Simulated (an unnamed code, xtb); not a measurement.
One start, two levels: tetraantimony (intended: SMILES [Sb]12[Sb]3[Sb]1[Sb]23), every atom displaced at random, sigma 0.30 A.

```xyz
4

Sb    -0.1200     1.0468    -1.8346
Sb     0.8922    -1.0231    -0.0773
Sb     0.9987     0.3088     1.5521
Sb    -1.7708    -0.3324     0.3597
```
Charge 0, spin multiplicity 1.

With GFN2-xTB as run in xtb the first stationary point (minimum) lies 675.4 kJ/mol below the start; the intended bonds are there; point group Td.

Question: What does PBE0/def2-TZVP with def2 ECPs, restricted in the unnamed code give from the same start?

Answer: The same connectivity: the first stationary point (minimum) lies 591.0 kJ/mol below the start; the intended bonds are there; point group Td.
Distances (Å): Sb1–Sb2 2.812, Sb1–Sb3 2.813, Sb1–Sb4 2.812, Sb2–Sb3 2.812, Sb2–Sb4 2.812, Sb3–Sb4 2.812; angles (°): Sb2–Sb1–Sb3 60.0, Sb2–Sb1–Sb4 60.0, Sb3–Sb1–Sb4 60.0, Sb1–Sb2–Sb3 60.0, Sb1–Sb2–Sb4 60.0, Sb3–Sb2–Sb4 60.0, Sb1–Sb3–Sb2 60.0, Sb1–Sb3–Sb4 60.0, Sb2–Sb3–Sb4 60.0, Sb1–Sb4–Sb2 60.0, Sb1–Sb4–Sb3 60.0, Sb2–Sb4–Sb3 60.0.  Bonds are judged by distance (1.2 times the sum of covalent radii, 1.32 for bridging hydrogen, 1.5 where pieces are held stiffly; atoms across a flat four-ring of two O, N, S or halogen bridges, and doubly bridged s-block atoms, are not joined).
